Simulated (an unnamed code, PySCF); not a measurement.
In(F)(Cl)2(OH2) (Cl2FH2InO), SMILES O.[F][In]([Cl])[Cl] (of its parts, which are bonded in the computed structure), neutral, multiplicity 1.

Coordinates come from a PBE0-D3(BJ)/def2-SVP optimisation. The structure was generated by enumeration; whether it is a known compound was not checked. The def2 effective core potentials stand for the cores of In; spin–orbit coupling is left out.

Vertical ionisation energy (IE) and electron affinity (EA) in eV. Rows of orbital energies are one-electron estimates. Where ΔSCF, EOM or ADC give a negative EA the extra electron is unbound and the value depends on the basis.

| level | IE | EA |
|---|---|---|
| −ε(HOMO), −ε(LUMO), PBE0/def2-TZVP (PySCF) | 9.16 | 2.38 |
| −ε(HOMO), −ε(LUMO), PBE/def2-TZVP (PySCF) | 7.72 | 3.29 |
| ΔSCF, CAM-B3LYP/def2-SVPD (unnamed code), final states of multiplicity 2 and 2 | 11.68 | 0.93 |
| ΔSCF, PBE/def2-SVPD (unnamed code), final states of multiplicity 2 and 2 | 10.85 | 1.07 |

Problem. What vertical singlet–triplet gap does ΔSCF give with CAM-B3LYP/def2-SVPD (unnamed code) and with PBE/def2-SVPD (unnamed code)? (An estimate is asked for; the answer gives what the named calculation found.)

Solution. 5.36 and 4.58 eV (triplet above singlet where positive).
